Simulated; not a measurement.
Rn4+, configuration [Hg] 6p2. Method: Dirac Kohn-Sham, LDA (Slater exchange, Perdew-Wang correlation), spin-unpolarised, spherical densities, finite nucleus; open shells fill j = l - 1/2 first; Fermi nuclear charge, rms radius 5.6915 fm; computed with a radial shooting solver on a logarithmic mesh with Libxc functionals.

X-ray form factor f0, the Fourier transform of the density (f0(0) = 82):

| sin(theta)/lambda (1/angstrom) | f0 (electrons) |
|---|---|
| 0.05 | 81.253 |
| 0.1 | 79.148 |
| 0.15 | 76.037 |
| 0.2 | 72.350 |
| 0.25 | 68.466 |
| 0.3 | 64.643 |
| 0.4 | 57.648 |
| 0.5 | 51.665 |
| 0.6 | 46.585 |
| 0.8 | 38.535 |
| 1 | 32.384 |
| 1.25 | 26.319 |
| 1.5 | 21.699 |
| 2 | 16.167 |

The run behind this needed 0.22 s on one thread (processor not recorded).
